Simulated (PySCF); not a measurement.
Isomers of H3FSi3. Gas-phase values, no solvent. Strings in code marks are SMILES.

Quantity: vertical ionisation energy (energy after one electron is removed minus that of the parent at the parent's geometry), in eV.

Case: `F[Si]1=[SiH][SiH2]1`. Geometry of `F[Si]1=[SiH][SiH2]1` (neutral, multiplicity 1, Å):

```xyz
7

F     -1.8444    -1.9179    -1.2726
Si    -0.9698    -0.7776    -0.5781
Si    -0.8083     1.1554     0.2213
Si     1.0733    -0.2213     0.2173
H     -1.3316     2.4979     0.6005
H      2.2448     0.0515    -0.6670
H      1.6359    -0.7880     1.4786
```

Q: Give the vertical ionisation energy (energy after one electron is removed minus that of the parent at the parent's geometry) at the level minus the HOMO energy of HF/STO-3G // r2SCAN-D4/def2-TZVP (PySCF).

A: 3.24 eV.
